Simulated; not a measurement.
Reactions of C3H6F2, SMILES `CC(C)(F)F`.

Calculated with an electronic-structure code (gas phase, PBE0-D4/def2-TZVP geometries, no zero-point term in ΔE). CBS: MP2 limit from def2 TZ/QZ plus the TZ coupled-cluster correction, frozen cores. This one scheme is used for every species. Triplets are unrestricted, without spin–orbit coupling. Each species was taken in one conformer, which may not be the lowest.

Task: Order these by ΔE at CCSD(T)/CBS, lowest first. (Estimate.)
A. `CC(C)(F)F` + H₂S → `CC(C)(F)S` + H–F
B. `CC(C)(F)F` + H–F → `CC(F)(F)F` + CH₄
C. `CC(C)(F)F` → `CC(F)F` + `[CH2]` (triplet)
D. `CC(C)(F)F` + `COCS` → `COCSC` + `CC(F)F`
E. `CC(C)(F)F` → `CC(F)CF`
F. `CC(C)(F)F` + CH₃OH → `COC(C)(F)F` + CH₄
G. `CC(C)(F)F` + H₂ → `CC(F)F` + CH₄
H. `CC(C)(F)F` + `O[SiH](F)S` → `CO[SiH](F)S` + `CC(F)F`

Result: G (-9.8 kcal/mol), F (-1.1 kcal/mol), B (+0.9 kcal/mol), A (+3.9 kcal/mol), D (+6.7 kcal/mol), E (+14.5 kcal/mol), H (+20.8 kcal/mol), C (+110.5 kcal/mol).

Largest T1 diagnostic: 0.012, for `O[SiH](F)S`.

Wall times of runs on species here: PBE0-D4/def2-TZVP vibrational analysis (13 runs), 0.15 s to 3.2 min each. They ran on 2 to 4 threads of various AMD EPYC, Arm Neoverse and Intel Xeon processors (where recorded). Some shared hosts; development build.
